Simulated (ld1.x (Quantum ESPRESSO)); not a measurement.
**Np (Z = 93) RRKJ: all-electron and pseudo phase curves**

```json
{
  "Element": "Np (Z = 93)",
  "Generator": "ld1.x (Quantum ESPRESSO) 7.5",
  "Type": "norm-conserving RRKJ (Kleinman–Bylander form)",
  "Functional": "PBE",
  "Relativity": "scalar-relativistic",
  "Frozen core": "[Xe] 4f14 5d10",
  "Valence charge": "15",
  "Reference configuration": "5f3 6s2 6p6 6d2 7s2 7p0",
  "Partial waves": "6s (bound): rc 2.00 bohr; 6d (bound): rc 2.50 bohr; 5f (bound): rc 1.60 bohr; 6p (bound): rc 1.70 bohr",
  "Local potential": "the p channel",
  "Core correction": "none",
  "rho0": "0.005"
}
```

Occupied shells without a wave of their own: 7s. They enter only through the test configuration that unscreens the potential.

The phase is arctan(r·u′/u) with u = r·R(r), unwrapped; energies in Ry, scanned from -6 to 5 Ry. A pole is an energy at which the radial function vanishes at the test radius. The pseudo phase is shifted by a multiple of π to meet the all-electron one at the reference energy, and phase errors are pseudo minus all-electron; the curves can meet again beyond the range given. Levels narrower than the energy grid can be missing from the lists of poles.

```json
{"channel": "s", "radius (bohr)": "2.71", "reference energy (Ry)": "-3.88", "poles, all-electron": "-3.76, 3.72", "poles, pseudo": "-3.76, 3.25", "unbroken range about the reference energy with phases within 0.05 rad": "below -0.3", "phase error 1 Ry above the reference energy (rad)": "-0.001"}
{"channel": "p", "radius (bohr)": "2.71", "reference energy (Ry)": "-1.92", "poles, all-electron": "-1.49", "poles, pseudo": "-1.50", "unbroken range about the reference energy with phases within 0.05 rad": "below 1.3", "phase error 1 Ry above the reference energy (rad)": "-0.001"}
{"channel": "d", "radius (bohr)": "2.71", "reference energy (Ry)": "-0.23", "poles, all-electron": "1.26", "poles, pseudo": "1.24", "unbroken range about the reference energy with phases within 0.05 rad": "below 3.5", "phase error 1 Ry above the reference energy (rad)": "-0.002"}
{"channel": "f", "radius (bohr)": "2.71", "reference energy (Ry)": "-0.55", "poles, all-electron": "-0.41, 4.89", "poles, pseudo": "-0.41", "unbroken range about the reference energy with phases within 0.05 rad": "below 1.4", "phase error 1 Ry above the reference energy (rad)": "+0.006"}
```

Phases in the s channel:

```json
{"E (Ry)": "-6.00", "all-electron": "1.390", "pseudo": "1.390"}
{"E (Ry)": "-5.48", "all-electron": "1.373", "pseudo": "1.373"}
{"E (Ry)": "-4.96", "all-electron": "1.346", "pseudo": "1.346"}
{"E (Ry)": "-4.44", "all-electron": "1.276", "pseudo": "1.276"}
{"E (Ry)": "-3.92", "all-electron": "-1.192", "pseudo": "-1.192"}
{"E (Ry)": "-3.40", "all-electron": "-1.706", "pseudo": "-1.706"}
{"E (Ry)": "-2.88", "all-electron": "-1.766", "pseudo": "-1.767"}
{"E (Ry)": "-2.36", "all-electron": "-1.810", "pseudo": "-1.811"}
{"E (Ry)": "-1.84", "all-electron": "-1.860", "pseudo": "-1.863"}
{"E (Ry)": "-1.32", "all-electron": "-1.932", "pseudo": "-1.938"}
{"E (Ry)": "-0.80", "all-electron": "-2.054", "pseudo": "-2.069"}
{"E (Ry)": "-0.28", "all-electron": "-2.317", "pseudo": "-2.369"}
{"E (Ry)": "0.24", "all-electron": "-3.024", "pseudo": "-3.195"}
{"E (Ry)": "0.76", "all-electron": "-3.958", "pseudo": "-4.078"}
{"E (Ry)": "1.28", "all-electron": "-4.346", "pseudo": "-4.406"}
{"E (Ry)": "1.80", "all-electron": "-4.507", "pseudo": "-4.547"}
{"E (Ry)": "2.32", "all-electron": "-4.593", "pseudo": "-4.626"}
{"E (Ry)": "2.84", "all-electron": "-4.649", "pseudo": "-4.679"}
{"E (Ry)": "3.36", "all-electron": "-4.689", "pseudo": "-4.721"}
{"E (Ry)": "3.88", "all-electron": "-4.722", "pseudo": "-4.758"}
{"E (Ry)": "4.40", "all-electron": "-4.750", "pseudo": "-4.795"}
{"E (Ry)": "4.92", "all-electron": "-4.779", "pseudo": "-4.839"}
```

The calculation behind this needed 2.6 s of wall time on one thread (processor not recorded).
